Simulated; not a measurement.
Fractional charge and spin in the 7s shell of uranium: the spin-up occupation runs from 0 to 1 and the spin-down occupation from 0 to 1; the fullest corner is U, [Rn] 5f(up 1.5, down 1.5) 6d(up 0.5, down 0.5) 7s(up 1, down 1). All-electron calculation, scalar-relativistic Kohn-Sham, r2SCAN, spin-polarised, spherical densities, finite nucleus; meta-GGA in the generalised Kohn-Sham scheme; Fermi nuclear charge, rms radius of each element as measured or else 0.836 A^(1/3) + 0.57 fm. Program: a radial shooting solver on a logarithmic mesh with Libxc functionals. Energy (eV) minus the two flat planes that join the four corners (they meet along the diagonal where the two added fractions sum to one electron); zero is where a piecewise linear energy would lie.

down \ up       0    0.25     0.5    0.75       1
0           0.000  -0.422  -0.566  -0.426   0.000
0.25       -0.422  -0.472  -0.247   0.255  -0.377
0.5        -0.566  -0.247   0.342  -0.213  -0.502
0.75       -0.426   0.255  -0.213  -0.426  -0.378
1           0.000  -0.377  -0.502  -0.378   0.000

Corners above the fullest one (they belong to U+ and the next ion): (up 1, down 0) 6.344 eV, (up 0, down 1) 6.344 eV, (up 0, down 0) 18.316 eV. With half an added electron in each spin the energy lies 0.342 eV from the planes, and with half an added electron in spin up alone -0.566 eV. The planes are only a guide here: the flat-plane condition holds for ground states with one frontier orbital, while this shell lies below other occupied shells, so the corners above the fullest one are inner-hole states and not the ground states of those ions.

Time and hardware: 15 timed runs behind this took 0.25 to 0.49 s of wall time each (median 0.33 s), on one thread (processor not recorded).
